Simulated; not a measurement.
Ideal-gas functions of `C[CH]1[O][AlH]1` at 600 K and 1 bar, from a frequency run at PBE0-D4/def2-TZVP.

Molar mass 72.04 g/mol, point group C1 (symmetry number 1), electronic degeneracy 1, moments of inertia 33.718, 115.282, 131.954 u Å². Harmonic wavenumbers (cm⁻¹, unscaled): 214, 230, 382, 431, 450, 639, 706, 878, 959, 1055, 1126, 1153, 1345, 1392, 1466, 1485, 1979, 3022, 3065, 3093, 3118.

Use S(trans) = R[1.5 ln M + 2.5 ln T − 1.1517]; rotational temperatures θ = 24.2544 K / I; S(rot) = R[ln(√π/σ · √(T³/θAθBθC)) + 1.5]; for each mode x = 1.438777 ν̃/T, S = R[x/(eˣ − 1) − ln(1 − e⁻ˣ)] and H = RT x/(eˣ − 1); 1 cm⁻¹ = 0.0119627 kJ/mol; R = 8.31446 J/(mol·K).

**Question.** By hand: the entropy, in J/(mol·K).

**Answer.** Translation 176.7. Rotation: θ = 0.7193, 0.2104, 0.1838 K, giving 111.9. Vibration, mode by mode: 13.95, 13.37, 9.33, 8.40, 8.07, 5.53, 4.86, 3.51, 3.01, 2.51, 2.20, 2.09, 1.45, 1.32, 1.15, 1.11, 0.42, 0.05, 0.04, 0.04, 0.04, in all 82.4. Electronic 0.0. Sum 371.0 J/(mol·K).

**Question.** By hand: H − E and G − E in kJ/mol, counted from the electronic energy.

**Answer.** Zero-point energy ½ × 28188 × 0.0119627 = 168.6; thermal vibration 28.6; translation, rotation and pV give 4 RT = 20.0. H − E = 217.2 kJ/mol, and G − E = 217.2 − 600 × 371.0/1000 = -5.4 kJ/mol.

Vibration gives 22 % of the entropy. The sum counts one conformer and one mirror image; others add a mixing term.

Wall times of runs on this molecule (9 atoms): PBE0-D4/def2-TZVP relaxation, 19 s; PBE0-D4/def2-TZVP vibrational analysis, 1.8 min. They ran on 2 threads of Arm Neoverse V2. The hosts were shared, so the times are rough. The program was a development build.
